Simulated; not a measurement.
Reaction (ligand exchange at a B–C bond): `CCB(N)N` + NH₃ → `NB(N)N` + `CC`

Isolated molecules relaxed with PBE0-D4/def2-TZVP; ΔE leaves out vibrations. CCSD(T)/CBS is the MP2 limit (def2-TZVPP, def2-QZVPP) plus CCSD(T) − MP2 in def2-TZVPP, frozen cores. This one scheme is used for every species. DFT in def2-TZVPP. One conformer a species, not always the lowest.

`CCB(N)N`:

Cartesian coordinates in Å:
```
C -0.077 1.724 0.500
C -0.857 0.532 -0.061
B 0.053 -0.758 -0.215
N 0.799 -0.951 -1.402
N 0.148 -1.681 0.853
H -0.707 2.612 0.605
H 0.762 1.989 -0.148
H 0.338 1.497 1.486
H -1.288 0.809 -1.030
H -1.710 0.319 0.593
H 1.433 -1.714 -1.557
H 0.744 -0.314 -2.175
H -0.376 -1.569 1.701
H 0.737 -2.495 0.851
```

NH₃:

Z-matrix (Å, degrees):
```
N
H 1 1.013
H 1 1.013 2 107.1
H 1 1.013 2 107.1 3 -114.5
```

`NB(N)N`:

Cartesian coordinates in Å:
```
N 0.702 0.420 1.170
B 0.002 0.001 -0.001
N -0.520 0.975 -0.903
N -0.173 -1.388 -0.269
H 0.987 1.371 1.315
H 1.155 -0.226 1.788
H -0.527 1.956 -0.699
H -1.063 0.733 -1.711
H 0.176 -2.110 0.331
H -0.739 -1.733 -1.021
```

`CC`:

```xyz
8

C    -0.027   -0.439    0.619
C     0.027    0.439   -0.619
H    -0.275    0.143    1.510
H    -0.782   -1.223    0.519
H     0.932   -0.929    0.803
H     0.275   -0.143   -1.510
H     0.782    1.223   -0.519
H    -0.932    0.929   -0.803
```

| species | r2SCAN-D4 energy (Eh) |
| --- | --- |
| `CCB(N)N` | -216.04111 |
| NH₃ | -56.54866 |
| `NB(N)N` | -192.81773 |
| `CC` | -79.80085 |

Question: Work out ΔE.

Answer: ΔE = (-192.81773) + (-79.80085) − (-216.04111) − (-56.54866) = -0.02881 Eh = -75.6 kJ/mol. CCSD(T)/CBS gives -72.6 kJ/mol.

Largest T1 diagnostic among the species: 0.010.

At CCSD(T), def2-SVP lies −3.5 kJ/mol from the extrapolated value and def2-TZVPP +1.2 kJ/mol. Leaving LDA and LC-ωPBE aside and taking each functional with its dispersion term where it has one, the values, not all of them listed here, spread over 14.0 kJ/mol, from BHLYP-D4 to revPBE-D4. In def2-TZVPP, CCSD(T) changes the Hartree–Fock value by +19.8 kJ/mol (the triples alone add +2.9 kJ/mol) and MP2 changes it by +18.8 kJ/mol.

Wall times of runs on species here (4 to 14 atoms): revPBE-D4/def2-TZVPP single point (4 runs), 0.56 to 3.9 s each on 2 to 4 threads; r2SCAN-D4/def2-TZVPP single point (4 runs), 1.1 to 6.5 s each on 2 to 4 threads; CCSD(T)/def2-TZVPP single point (4 runs), 1.6 s to 2.3 min each on 2 to 4 threads, plus one NVIDIA H100 GPU for one of the runs; CCSD(T)/def2-QZVPP single point (3 runs), 10 s to 4.8 min each on 2 threads, plus one NVIDIA H100 GPU for one of the runs. The processor was AMD EPYC 7R13 (where recorded). Some hosts and some GPUs were shared, and the program was a development build.
